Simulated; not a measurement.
Reaction (silylene formation by 1,1-elimination): `C[SiH2]N[SiH2]F` → `C[SiH2]N` + `F[SiH]`

Calculated with an electronic-structure code (gas phase, PBE0-D4/def2-TZVP geometries, no zero-point term in ΔE). CBS: MP2 limit from def2 TZ/QZ plus the TZ coupled-cluster correction, frozen cores. This one scheme is used for every species. Functionals use def2-TZVPP. One conformer a species, not always the lowest.

```csv
level,ΔE (kJ/mol)
BLYP,244.7
PBE0,284.1
BHLYP,285.3
HF/CBS(def2),283.1
```

(1) What does CCSD(T)/CBS give? (An estimate is asked.)

Largest T1 diagnostic among the species: 0.015.

Answers

(1) The program gave: +288.8 kJ/mol. The listed levels differ from it by -44.1, -4.7, -3.5, -5.7 kJ/mol.

The D4 term adds +15.3 kJ/mol with B3LYP and +8.5 kJ/mol with PBE0; it sums over pairs of atoms, weighted by their polarisabilities, and B3LYP, whose exchange is more repulsive, gets the larger term. At CCSD(T), def2-SVP lies −13.8 kJ/mol from the extrapolated value and def2-TZVPP −4.8 kJ/mol.

B3LYP here is the variant with VWN-RPA as its local correlation; programs differ in this.

CCSD(T)/CBS has its own doubt, a few kJ/mol and more with outer-core shells, so smaller differences from it don't rank the levels.

Wall times of runs on species here (3 to 13 atoms): CCSD(T)/def2-SVP single point (3 runs), 0.2 to 3.2 s each; PBE0-D4/def2-TZVP vibrational analysis (3 runs), 3.7 s to 1.8 min each. They ran on 2 to 4 threads of Intel Xeon Platinum 8581C (where recorded). Some hosts were shared, so the times are rough. The program was a development build.
